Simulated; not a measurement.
Lr II, configuration [Rn] 5f14 7s2. Calculated with a radial shooting solver on a logarithmic mesh with Libxc functionals: scalar-relativistic Kohn-Sham, B86b exchange with PBE correlation, spin-unpolarised, spherical densities, finite nucleus; Fermi nuclear charge, rms radius 5.95 fm (estimated from 0.836 A^(1/3) + 0.57 fm).

Normalised radial functions P(r) = r R(r), r in bohr:

| r | 5s | 5f |
|---|---|---|
| 0.002362 | 0.3244 | 0.0000 |
| 0.003787 | 0.3510 | 0.0000 |
| 0.00612 | 0.3071 | 0.0000 |
| 0.009811 | 0.1375 | 0.0003 |
| 0.01573 | -0.1748 | 0.0014 |
| 0.02522 | -0.4785 | 0.0071 |
| 0.04043 | -0.3632 | 0.0315 |
| 0.06533 | 0.3842 | 0.1177 |
| 0.1047 | 0.6258 | 0.3234 |
| 0.1679 | -0.6311 | 0.5676 |
| 0.2692 | -0.5819 | 0.4062 |
| 0.4316 | 1.4429 | -0.4220 |
| 0.6975 | 1.1570 | -1.0784 |
| 1.118 | 0.1665 | -0.8606 |
| 1.793 | 0.0037 | -0.3784 |
| 2.874 | 0.0000 | -0.0993 |
| 4.608 | 0.0000 | -0.0131 |
| 7.446 | 0.0000 | -0.0005 |

5s: eigenvalue -505.51 eV, 4 radial nodes at r = 0.0123, 0.0526, 0.137, 0.309 bohr, <r> = 0.535 bohr, 90 % of the charge inside 0.754 bohr. 5f: eigenvalue -19.791 eV, 1 radial node at r = 0.350 bohr, <r> = 0.989 bohr, 90 % of the charge inside 1.57 bohr.

Cost: the calculation behind this took 0.24 s (wall time) on one thread (processor not recorded).
